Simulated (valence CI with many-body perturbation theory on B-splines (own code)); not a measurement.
# E1 transitions of Sg41+

Method: configuration interaction combined with many-body perturbation theory (CI+MBPT): five valence electrons over a frozen Dirac-Fock core [Kr] 4d10 4f14, radial functions for each j: 9 s, 9 p, 8 d, 6 f, 3 g, 1 h, with the one-electron correlation potential Σ1, the two-electron term Σ2, the three-electron term Σ3, Breit, model QED; selected CI, second order for the rest (own B-spline code, finite nucleus).

The last digits are not significant, and no measured levels were compared; by estimate large intervals hold to a few tenths of a per cent, small ones and those within an open d or f shell to about a per cent. The list stops below the first excitations out of the core. The start configuration was taken from a lighter ion of the sequence.

Lines 1 to 17 of 17 in falling wavelength, among levels below 2524100 cm⁻¹, chosen from the strongest by gf and those to the six lowest levels. Wavelengths and rates use the calculated energies. Electric multipoles are in the length gauge, E1 and E2 with the static RPA response of the core. Weak lines are less certain than strong ones. Lines between different terms over intervals too small for the method are left out, as are lines whose strength nearly cancels. The highest levels of a list are the least certain.

Levels are named by their leading jj configuration (3d3/2^4 stands for four electrons in 3d with j = 3/2), which in mixed levels can hold well under half, so a name can repeat and another be missing.

| λ vac (nm) | Upper | Lower | A (s⁻¹) | S (a.u.) with core polarisation | S without |
| --- | --- | --- | --- | --- | --- |
| 263.6 | (5s^2 5p1/2^2 5d5/2) J=5/2 | (5s^2 5p1/2 5p3/2^2) J=5/2 | 4.36e+03 | 2.36e-04 | 2.80e-04 |
| 140.9 | (5s^2 5p1/2^2 5d5/2) J=5/2 | (5s^2 5p1/2 5p3/2^2) J=3/2 | 1.08e+04 | 8.99e-05 | 1.08e-04 |
| 43.47 | (5s^2 5p1/2 5p3/2^2) J=3/2 | (5s^2 5p1/2^2 5d3/2) J=3/2 | 1.07e+04 | 1.73e-06 | 2.35e-06 |
| 38.01 | (5s^2 5p1/2 5p3/2^2) J=5/2 | (5s^2 5p1/2^2 5d3/2) J=3/2 | 1.19e+06 | 1.93e-04 | 2.31e-04 |
| 32.49 | (5s^2 5p1/2 5p3/2^2) J=1/2 | (5s^2 5p1/2^2 5d3/2) J=3/2 | 4.81e+05 | 1.63e-05 | 1.72e-05 |
| 13.11 | (5s 5p1/2^2 5p3/2^2) J=5/2 | (5s^2 5p1/2 5p3/2^2) J=5/2 | 1.46e+10 | 9.73e-02 | 1.14e-01 |
| 12.56 | (5s 5p1/2^2 5p3/2^2) J=5/2 | (5s^2 5p1/2 5p3/2^2) J=3/2 | 1.98e+10 | 1.16e-01 | 1.36e-01 |
| 12.27 | (5s 5p1/2^2 5p3/2^2) J=1/2 | (5s^2 5p1/2 5p3/2^2) J=1/2 | 4.47e+10 | 8.16e-02 | 9.52e-02 |
| 12.16 | (5s 5p1/2^2 5p3/2^2) J=3/2 | (5s^2 5p1/2 5p3/2^2) J=1/2 | 4.04e+07 | 1.43e-04 | 1.58e-04 |
| 11.53 | (5s 5p1/2^2 5p3/2^2) J=3/2 | (5s^2 5p1/2 5p3/2^2) J=5/2 | 5.29e+10 | 1.60e-01 | 1.86e-01 |
| 11.20 | (5s 5p1/2^2 5p3/2^2) J=1/2 | (5s^2 5p1/2 5p3/2^2) J=3/2 | 2.11e+08 | 2.93e-04 | 3.25e-04 |
| 11.11 | (5s 5p1/2^2 5p3/2^2) J=3/2 | (5s^2 5p1/2 5p3/2^2) J=3/2 | 1.61e+10 | 4.35e-02 | 5.05e-02 |
| 8.283 | (5s^2 5p1/2^2 5d3/2) J=3/2 | (5s^2 5p1/2^2 5p3/2) J=3/2 | 4.47e+10 | 5.01e-02 | 5.63e-02 |
| 6.630 | (5s^2 5p1/2^2 5d5/2) J=5/2 | (5s^2 5p1/2^2 5p3/2) J=3/2 | 5.74e+11 | 4.96e-01 | 5.56e-01 |
| 4.478 | (5s 5p1/2^2 5p3/2^2) J=5/2 | (5s^2 5p1/2^2 5p3/2) J=3/2 | 4.40e+11 | 1.17e-01 | 1.34e-01 |
| 4.292 | (5s 5p1/2^2 5p3/2^2) J=1/2 | (5s^2 5p1/2^2 5p3/2) J=3/2 | 1.03e+12 | 8.06e-02 | 9.24e-02 |
| 4.278 | (5s 5p1/2^2 5p3/2^2) J=3/2 | (5s^2 5p1/2^2 5p3/2) J=3/2 | 2.12e+12 | 3.28e-01 | 3.75e-01 |

Time and hardware: the run behind this took 1.7 min of wall time on one thread of Intel Xeon 6975P-C (Granite Rapids). The host was shared with other jobs, which can slow a run.
